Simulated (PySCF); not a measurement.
Order these species by their calculated properties.

Each SMILES stands for a single optimised conformer of the isolated species (atoms past krypton carry core potentials, spin–orbit coupling is left out). Electronic properties by PySCF.

The conformers computed, where there is a choice (atom-mapped SMILES and torsion angles):
- `[CH3:1][CH2:2][C@@:3]1([F:4])[CH2:5][CH2:6][Se:7]1`: C1–C2–C3–F4 60°
- `[CH2:1]=[C:2]([CH3:3])[CH2:4][B:5]([CH3:6])[CH3:7]`: C1–C2–C4–B5 96°, C2–C4–B5–C6 -14°
- `[CH3:1][S:2](=[O:3])(=[O:4])[CH2:5][B:6]([Cl:7])[Cl:8]`: C1–S2–C5–B6 -85°, S2–C5–B6–Cl7 -106°
- `[CH3:1][S:2][CH:3]=[C:4]=[S:5]`: C1–S2–C3–C4 2°
- `[O:1]=[c:2]1[c:3]([OH:4])[c:5]1[F:6]`: H–O4–C3–C2 0°

The conformers of `CCO[C@@H]1C[S][GeH2][S]1` and `COCCOCCOC` aren't listed.

(1) Rank by lowest singlet excitation, highest first (TDDFT CAM-B3LYP/def2-SVPD at PBE0-D3(BJ)/def2-SVP geometries).
A. `CC[C@@]1(F)CC[Se]1`
B. `CCO[C@@H]1C[S][GeH2][S]1`
C. `[H][Cd][H]`
D. `[H][Cu]<-[As](C)(C)C`

(2) Rank by smallest rotational constant, lowest first (PBE0-D3(BJ)/def2-SVP).
A. `CS(=O)(=O)CB(Cl)Cl`
B. `CSC=C=S`
C. `[H][Cd][H]`
D. `CC(CB(C)C)=C`
E. `CC[C@@]1(F)CC[Se]1`

(3) Rank by vertical ionisation energy, highest first (ΔSCF PBE0/def2-SVPD at PBE0-D3(BJ)/def2-SVP geometries).
A. `[OH2]->[Zr](<-[OH2])([Cl])([Cl])([Cl])[Cl]`
B. `CSC=C=S`
C. `COCCOCCOC`
D. `B(C)(CC(=C)C)C`

(4) Give the two extremes of that set in kJ/mol.

(5) Rank by static isotropic polarisability, highest first (CAM-B3LYP/def2-SVPD at PBE0-D3(BJ)/def2-SVP geometries).
A. `CCO[C@@H]1C[S][GeH2][S]1`
B. `[H][Cu]<-[As](C)(C)C`
C. `[H][Cd][H]`
D. `O=S(C)(=O)CB(Cl)Cl`
E. `CC[C@@]1(F)CC[Se]1`

(6) By how much do the two ends of that ranking differ?

(7) Rank by electronic spatial extent ⟨r²⟩ about the centre of nuclear charge, highest first (CAM-B3LYP/def2-SVPD at PBE0-D3(BJ)/def2-SVP geometries).
A. `CS(=O)(=O)CB(Cl)Cl`
B. `CC[C@@]1(F)CC[Se]1`
C. `C[C@@H]1C[Se][C@]1(C)F`
D. `[H][Cu]<-[As](C)(C)C`

(8) By how much do the two ends of that ranking differ?

(9) Rank by lowest triplet excitation (Tamm–Dancoff), lowest first (TDA PBE0/def2-SVPD at PBE0-D3(BJ)/def2-SVP geometries).
A. `COCCOCCOC`
B. `CSC=C=S`
C. `CB(C)CC(=C)C`
D. `O=c1c(O)c1F`
E. `[OH2]->[Zr](<-[OH2])([Cl])([Cl])([Cl])[Cl]`

Results:

(1) C (5.73 eV), B (5.15 eV), D (4.48 eV), A (4.05 eV).

(2) A (0.654 GHz), E (1.192 GHz), B (1.330 GHz), D (1.397 GHz), C (88.824 GHz).

(3) A (10.05 eV), C (9.10 eV), D (8.68 eV), B (7.75 eV).

(4) `CSC=C=S`: 748 kJ/mol; `[OH2]->[Zr](<-[OH2])([Cl])([Cl])([Cl])[Cl]`: 969 kJ/mol.

(5) A (123.6 au), B (98.5 au), D (90.4 au), E (86.4 au), C (34.2 au).

(6) By 89.4 au, between `CCO[C@@H]1C[S][GeH2][S]1` and `[H][Cd][H]`.

(7) A (1679 bohr²), D (1107 bohr²), B (1074 bohr²), C (1062 bohr²).

(8) By 617 bohr², between `CS(=O)(=O)CB(Cl)Cl` and `C[C@@H]1C[Se][C@]1(C)F`.

(9) B (1.29 eV), C (4.18 eV), E (4.65 eV), D (5.33 eV), A (6.88 eV).

Wall time of the runs: PBE0-D3(BJ)/def2-SVP geometry optimisation (5 runs, 3 to 20 atoms), 1.6 s to 2.7 min each; TDDFT CAM-B3LYP/def2-SVPD (6 runs, 3 to 18 atoms), 2.6 s to 6.5 min each; TDDFT PBE0/def2-SVPD (5 runs, 7 to 23 atoms), 26 s to 13 min each. They ran on one thread of various Arm Neoverse and Intel Xeon processors (where recorded). This isn't a like-for-like benchmark. Some hosts were shared with other jobs.
